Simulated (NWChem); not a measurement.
System: BH4OF; SMILES of its parts FB.O

```xyz
7

B     -0.6904     0.3072     0.0000
H     -1.3008     0.2098     1.0510
H     -1.3008     0.2098    -1.0510
F      0.3382     1.2197     0.0000
O      0.1657    -1.1764     0.0000
H      0.7489    -1.1722     0.7731
H      0.7489    -1.1722    -0.7731
```
Atoms are numbered in this order, from 1.

Computed with NWChem. Pople sets run with spherical d functions. The geometry was optimised at PBE0/def2-SVP. Atomic charges in e: unrestrained fits to the electrostatic potential beside Mulliken populations; buried atoms are poorly determined by the fit.

For level B3LYP/def2-SVP:

```
Quantity     Result
-----------  ------
ESP B1         0.49
Mulliken B1    0.19
Mulliken F4   -0.21
ESP O5        -0.57
Mulliken O5   -0.10
```

Question: Estimate the same quantities for level Hartree-Fock/6-31G*.

Answer: 
| Property | Value |
|---|---|
| ESP B1 | 0.64 |
| Mulliken B1 | 0.62 |
| Mulliken F4 | -0.47 |
| ESP O5 | -0.68 |
| Mulliken O5 | -0.85 |
